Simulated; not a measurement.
Reaction (formal exchange of groups at the Al–C bond): `C=[CH][AlH][CH3]` + `[CH3][GeH2][CH](F)F` → `[CH3][AlH][GeH2][CH3]` + `C=CC(F)F`

Program: an electronic-structure code. Geometries: PBE0-D4/def2-TZVP. ΔE: electronic, gas phase. CBS: MP2 limit from def2 TZ/QZ plus the TZ coupled-cluster correction, frozen cores. DFT in def2-TZVPP. B3LYP here is the variant with VWN-RPA as its local correlation; programs differ in this. For Ge outer-core shells are correlated without core-valence functions, which leaves a few kJ/mol of doubt a bond. Scalar relativity is left out up to krypton. Each species was taken in one conformer, which may not be the lowest.

```csv
level,ΔE (kJ/mol),difference from CCSD(T)/CBS
PBE-D4,-39.7,-4.6
PBE0-D4,-43.0,-7.9
B3LYP-D4,-32.7,2.4
ωB97M-V,-31.3,3.8
B2PLYP,-32.6,2.5
PBE,-40.6,-5.5
PBE0,-43.7,-8.6
B3LYP,-34.3,0.8
HF/def2-TZVPP,-37.6,-2.5
MP2/def2-TZVPP,-30.7,4.4
SCS-MP2/def2-TZVPP,-30.1,5.0
CCSD/def2-TZVPP,-35.8,-0.7
CCSD(T)/def2-TZVPP,-34.8,0.3
HF/def2-QZVPP,-36.8,-1.7
MP2/def2-QZVPP,-30.6,4.5
SCS-MP2/def2-QZVPP,-29.6,5.5
CCSD(T)/CBS,-35.1,0
```

Largest T1 diagnostic among the species: 0.012.

From PBE to PBE0 (25 % exact exchange), in def2-TZVPP and without D4, ΔE moves by −3.1 kJ/mol.

CCSD(T)/CBS has its own doubt, a few kJ/mol and more with outer-core shells, so smaller differences from it don't rank the levels.

Wall-clock times of runs on species here (9 to 13 atoms): PBE-D4/def2-TZVPP single point (4 runs), 1.9 to 3.2 s each; CCSD(T)/def2-TZVPP single point (4 runs), 32 s to 5.2 min each. They ran on 2 to 4 threads of Arm Neoverse V1 or Arm Neoverse V2 (where recorded). Some hosts were shared, and the program was a development build.
